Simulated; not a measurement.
`[SH][SnH3]` + `CC#CB(S)Cl` → `CC#[C][SnH3]` + `SB(S)Cl`  (redistribution)

Calculated with an electronic-structure code (gas phase, PBE0-D4/def2-TZVP geometries, no zero-point term in ΔE). CCSD(T)/CBS is the MP2 limit (def2-TZVPP, def2-QZVPP) plus CCSD(T) − MP2 in def2-TZVPP, frozen cores. Functionals use def2-TZVPP. Elements past krypton have def2 core potentials. For Sn outer-core shells are correlated without core-valence functions, which leaves a few kJ/mol of doubt a bond. Each species was taken in one conformer, which may not be the lowest.

CCSD(T)/CBS gives +0.28 eV.

(1) Another level gave +0.33 eV. Which?
A. CCSD/def2-TZVPP
B. PBE/def2-TZVPP
C. B2PLYP/def2-TZVPP
D. ωB97X-V/def2-TZVPP

Largest T1 diagnostic among the species: 0.013.

Answers

(1) C. B2PLYP 0.33, CCSD/def2-TZVPP 0.22, PBE 0.39, ωB97X-V 0.27 eV.

In def2-TZVPP, CCSD(T) changes the Hartree–Fock value by −0.15 eV (the triples alone add −0.01 eV) and MP2 changes it by −0.15 eV.

CCSD(T)/CBS has its own doubt, a few kJ/mol and more with outer-core shells, so smaller differences from it don't rank the levels.

Wall times of runs on species here (6 to 10 atoms): PBE0-D4/def2-TZVPP single point (4 runs), 1 to 3.5 s each; CCSD(T)/def2-TZVPP single point (4 runs), 7 s to 3 min each. They ran on 2 to 4 threads of Arm Neoverse V1 (where recorded). Some hosts were shared with other jobs. The program was a development build.
